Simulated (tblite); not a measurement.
Compound: C5H11FNP.
Numbering: `[CH3:1][CH2:2][N:3]([CH2:4][CH3:5])/[P:6]=[CH:7]\[F:8]` (hydrogens: H9, H10, H11 on C1; H12, H13 on C2; H14, H15 on C4; H16, H17, H18 on C5; H19 on C7)

Geometry (GFN2-xTB, Å), atoms numbered from 1 in this order:
```xyz
19
C5H11FNP angstrom
C     -2.3770   -0.9415   -0.3001
C     -1.2782   -0.6761    0.7251
N      0.0040   -0.4081    0.0968
C      0.2044    0.9375   -0.4030
C      0.9233    1.8174    0.6160
P      1.1223   -1.6528    0.1198
C      2.5338   -1.1659   -0.6423
F      2.8621    0.0220   -1.2060
H     -2.5149   -0.0861   -0.9572
H     -3.3166   -1.1420    0.2076
H     -2.1122   -1.8038   -0.9077
H     -1.1675   -1.5577    1.3628
H     -1.5521    0.1733    1.3588
H      0.7773    0.9016   -1.3302
H     -0.7742    1.3652   -0.6356
H      1.9125    1.4174    0.8229
H      0.3640    1.8572    1.5485
H      1.0329    2.8261    0.2274
H      3.3463   -1.8746   -0.7113
```

Calculated harmonic vibrations of the isolated species, GFN2-xTB (tblite), most abundant isotopes, no scaling. This tight-binding method is rough: wavenumbers can miss measured ones by several per cent, in bad cases by 10 to 20. One conformer, not necessarily the lowest.

Harmonic wavenumbers (cm⁻¹): 36.4, 67.6, 93.0, 124.9, 176.6, 183.5, 208.7, 241.4, 270.1, 326.8, 387.6, 451.3, 520.1, 594.0, 687.0, 816.9, 823.1, 861.0, 964.4, 976.2, 1058.5, 1078.8, 1084.9, 1090.7, 1166.3, 1197.7, 1210.7, 1257.7, 1305.9, 1322.2, 1332.5, 1335.6, 1404.1, 1408.2, 1460.3, 1487.9, 1488.6, 1489.9, 1494.8, 1496.9, 2935.2, 2954.8, 2959.3, 2999.4, 3030.5, 3037.0, 3040.6, 3045.5, 3046.0, 3047.9, 3064.9.

A = 2344, B = 1216, C = 921.8 MHz; mass 135.061 u (most abundant isotopes); point group C1, symmetry number 1.

Q: Zero-point energy?

A: Half the sum of the wavenumbers: 34072 cm⁻¹ = 97.42 kcal/mol.

Q: What is S at 500 K and 1 bar for an ideal gas of classical rigid rotors and harmonic oscillators?

A: Translation 43.21, rotation 30.73, vibration 52.18: S = 126.1 cal/(mol K).

Q: And Cp and H(500 K) − H(0)?

A: Cp = 55.62 cal/(mol K), of which vibrations give 47.67 (their classical limit is 51 R = 101.3); H(500 K) − H(0) = 16.80 kcal/mol without the zero-point energy, 12.83 from vibrations.

Q: Which modes carry the vibrational entropy at 500 K?

A: 36.4 cm⁻¹: 6.47; 67.6 cm⁻¹: 5.24; 93.0 cm⁻¹: 4.61; 124.9 cm⁻¹: 4.03; 176.6 cm⁻¹: 3.35; 183.5 cm⁻¹: 3.28 cal/(mol K); the other 45 give 25.18 together.

Q: What must be added to the electronic energy to get the Gibbs energy at 500 K and 1 bar?

A: ZPE + [H(500 K) − H(0)] − T·S = 97.42 + 16.80 − 63.06 = 51.16 kcal/mol.

Q: Blend soft modes into free rotors: weight 1/[1 + (100 cm⁻¹/ν̃)⁴] for the oscillator and the rest for a rotor with moment μB/(μ + B), μ = h/(8π²ν), B = 10⁻⁴⁴ kg m². What vibrational entropy results?

A: 47.84 cal/(mol K) in place of 52.18, which changes −T·S at 500 K by +2.17 kcal/mol.

Q: How do the functions run with temperature in this model?

A: 
| T (K) | S (cal/(mol K)) | Cp (cal/(mol K)) | H − H(0) (kcal/mol) | G − H(0) (kcal/mol) | ln q(vib) |
| --- | --- | --- | --- | --- | --- |
| 150 | 80.7 | 25.5 | 2.56 | -9.56 | 3.66 |
| 250 | 95.7 | 34.0 | 5.53 | -18.41 | 6.61 |
| 298.15 | 102.1 | 38.3 | 7.27 | -23.17 | 7.97 |
| 400 | 114.6 | 47.5 | 11.64 | -34.22 | 10.73 |
| 600 | 136.9 | 62.5 | 22.72 | -59.42 | 15.89 |
| 900 | 165.3 | 77.5 | 43.91 | -104.88 | 23.08 |

q(vib) and H(0) count from the zero-point level.

Hindered rotation and anharmonicity are outside this model. Other conformers, if any are populated, would add a mixing term that is left out. The structure is chiral; the term R ln 2 for an equal mix with its mirror image is left out.
